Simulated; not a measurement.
Results of a calculation; reference values are marked as such.
All-electron atom: Li2+ in 1s1. Code: a radial shooting solver on a logarithmic mesh with Libxc functionals. Model: scalar-relativistic Kohn-Sham, BLYP, spin-polarised, spherical densities, finite nucleus; open shells are filled with parallel spins first; Fermi nuclear charge, rms radius 2.444 fm.

Normalised radial functions P(r) = r R(r), r in bohr:

```
   r/bohr * 1s up (the largest magnitude, 1.27, reaches the edge; | marks zero)
  0.01679 |      *
    0.021 |        *
  0.02649 |          *
  0.03314 |             *
  0.04179 |                *
  0.05228 |                   *
  0.06593 |                        *
  0.08249 |                            *
   0.1032 |                                 *
   0.1301 |                                       *
   0.1628 |                                            *
   0.2053 |                                                 *
   0.2569 |                                                    *
    0.324 |                                                      *
   0.4053 |                                                     *
   0.5071 |                                                 *
   0.6395 |                                         *
      0.8 |                                *
    1.009 |                     *
    1.262 |            *
    1.592 |     *
    1.991 |  *
```

1s up: eigenvalue -103.61 eV, 0 radial nodes, <r> = 0.504 bohr, 90 % of the charge inside 0.898 bohr.

The run behind this took 0.03 s of wall time on one thread (processor not recorded).
